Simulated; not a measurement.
Results of a calculation; reference values are marked as such.
Species: Db I. Configuration: [Rn] 5f14 6d3 7p2 (not the ground configuration). Code: a radial shooting solver on a logarithmic mesh with Libxc functionals. Model: scalar-relativistic Kohn-Sham, LDA (Slater exchange, Perdew-Wang correlation), spin-polarised, spherical densities, finite nucleus; open shells are filled with parallel spins first (spin-orbit coupling, left out, can overturn this in heavy ions); Fermi nuclear charge, rms radius 5.96 fm (estimated from 0.836 A^(1/3) + 0.57 fm).

Normalised radial functions P(r) = r R(r), r in bohr:

```
   r/bohr * 6p up, o 6d up (the largest magnitude, 0.996, reaches the edge; | marks zero, & curves that meet)
0.0004769                             &
0.0005641                             &
0.0006673                             &
0.0007894                             &
0.0009264                             &
 0.001096                             &
 0.001296                             &
 0.001533                             &
 0.001814                             &
 0.002146                             &
 0.002538                             &
 0.002979                             o*
 0.003524                             o*
 0.004168                             o*
 0.004931                             o*
 0.005833                             o*
   0.0069                             o *
 0.008162                             o *
 0.009579                             o  *
  0.01133                             o  *
   0.0134                             o   *
  0.01586                             o   *
  0.01876                             |o   *
  0.02219                             |o   *
  0.02625                             |o   *
   0.0308                             | o  *
  0.03644                             | o *
   0.0431                             | *o
  0.05099                             *  o
  0.06031                          *  |   o
  0.07135                        *    |   o
   0.0844                      *      |   o
  0.09904                      *      |  o
   0.1172                        *    |o
   0.1386                            o*
   0.1639                          o  |    *
   0.1939                        o    |        *
   0.2294                       o     |         *
   0.2714                         o   |     *
   0.3185                            o*
   0.3767                     *       |  o
   0.4457               *             |      o
   0.5272                *            |       o
   0.6236                      *      |      o
   0.7377                             |  o*
   0.8727                           o |              *
    1.024                     o       |                      *
    1.211               o             |                          *
    1.433            o                |                         *
    1.695          o                  |                    *
    2.005          o                  |              *
    2.372            o                |        *
    2.806               o             |    *
    3.293                  o          | *
    3.895                     o       |*
    4.608                        o    *
    5.451                          o  *
    6.448                           o *
    7.628                            o*
    9.023                             &
    10.59                             &
    12.53                             &
    14.82                             &
    17.53                             &
```

6p up: eigenvalue -40.877 eV, 4 radial nodes at r = 0.0497, 0.141, 0.318, 0.695 bohr, <r> = 1.42 bohr, 90 % of the charge inside 2.04 bohr. 6d up: eigenvalue -6.536 eV, 3 radial nodes at r = 0.129, 0.335, 0.819 bohr, <r> = 2.35 bohr, 90 % of the charge inside 3.66 bohr.

Timing: the run behind this took 0.46 s of wall time on one thread (processor not recorded).
